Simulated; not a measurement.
All-electron atom: Mc CXIV in [He] (not the ground configuration).

All-electron calculation, scalar-relativistic Kohn-Sham, PBE, spin-polarised, spherical densities, point nucleus. Program: a radial shooting solver on a logarithmic mesh with Libxc functionals.

Energy parts (Ry):
part                       energy
total                 -34057.9000
kinetic                62476.5278
electron-nucleus      -96741.2278
Hartree                  433.9070
exchange-correlation    -227.1071

Orbitals (lengths in bohr, moments of r in powers of bohr; <r^-3> diverges for s and p1/2):
| orbital | occ. | eigenvalue (Ry) | <r^2> | <r^4> | <r^-3> |
|---|---|---|---|---|---|
| 1s | 2 | -16841.64 | 0.0001234 | 4.915e-08 | - |
| 2s | 0 | -4436.375 | 0.001692 | 5.165e-06 | - |
| 2p | 0 | -3557.277 | 0.001786 | 6.356e-06 | 148900 |

The highest occupied level is 1s at -229142 eV. The density falls to 0.001 e/bohr^3 at r = 0.08 bohr.

Run time: the run behind this took 0.05 s of wall time on one thread (processor not recorded).
